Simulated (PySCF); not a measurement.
Family: strange bonding at carbon and silicon. All species are isolated molecules in the gas phase. Each species was relaxed from one start; no search for lower structures was made at this level. The disilyne relaxed to a twisted, sharply bent form whose silyl groups lean over the central Si–Si bond, not to the usual planar trans-bent one. Strings in code marks are SMILES.

The T1 excitation (TDA) from two functionals at the same geometries (B3LYP-D3(BJ)/def2-SVP), both in PySCF: PBE-D3(BJ)/def2-SVP and ωB97X-D3(BJ)/def2-SVP. Excitations are Tamm–Dancoff values on a coarser integration grid. The basis has no diffuse functions, so Rydberg states are missing or too high.

```json
[
 {"species": "[1.1.1]propellane `C1C23CC12C3`", "ωB97X-D3(BJ)/def2-SVP (eV)": "4.87"},
 {"species": "pentasila[1.1.1]propellane `[SiH2]1[Si]23[SiH2][Si]12[SiH2]3`", "ωB97X-D3(BJ)/def2-SVP (eV)": "2.43"},
 {"species": "disilyne with silyl groups `[SiH3][Si]#[Si][SiH3]`", "ωB97X-D3(BJ)/def2-SVP (eV)": "2.11"},
 {"species": "twistane `C1CC2CC3CCC2CC13`", "ωB97X-D3(BJ)/def2-SVP (eV)": "8.64"}
]
```

Task: What does PBE-D3(BJ)/def2-SVP give for each?

Result: 
- [1.1.1]propellane `C1C23CC12C3`: 4.73
- pentasila[1.1.1]propellane `[SiH2]1[Si]23[SiH2][Si]12[SiH2]3`: 2.52
- disilyne with silyl groups `[SiH3][Si]#[Si][SiH3]`: 1.92
- twistane `C1CC2CC3CCC2CC13`: 6.78
Over these rows, drawn at random from the members with no instability flagged (it was tested for open shells, ions and some series alone), PBE minus ωB97X-D3(BJ): mean -0.53 eV, from -1.86 eV to +0.08 eV.
